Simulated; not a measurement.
Question: The mean radii <r> (bohr) of the occupied orbitals of an atom or ion are listed with their occupations. Method: non-relativistic Kohn-Sham, LDA (Slater exchange, Perdew-Wang correlation), spin-unpolarised, spherical densities, point nucleus; computed with a radial shooting solver on a logarithmic mesh with Libxc functionals.

| orbital | occ. | <r> |
|---|---|---|
| 1s | 2 | 0.01512 |
| 2s | 2 | 0.06304 |
| 2p | 6 | 0.05309 |
| 3s | 2 | 0.1556 |
| 3p | 6 | 0.1472 |
| 3d | 10 | 0.1270 |
| 4s | 2 | 0.3225 |
| 4p | 6 | 0.3196 |
| 4d | 10 | 0.3109 |
| 4f | 14 | 0.2884 |

Name the element and its charge.

Answer: Z = 100, fermium, charge +40: Fm40+ in [Kr] 4d10 4f14. The 1s radius gives Z: for a bare nucleus <r> = 1.5/Z, 0.015 bohr for Z = 100, and screening makes it slightly larger (0.01512 here). The occupations add up to 60, and the charge is Z minus that.

Cost: the calculation behind this took 0.09 s of wall time on one thread (processor not recorded).
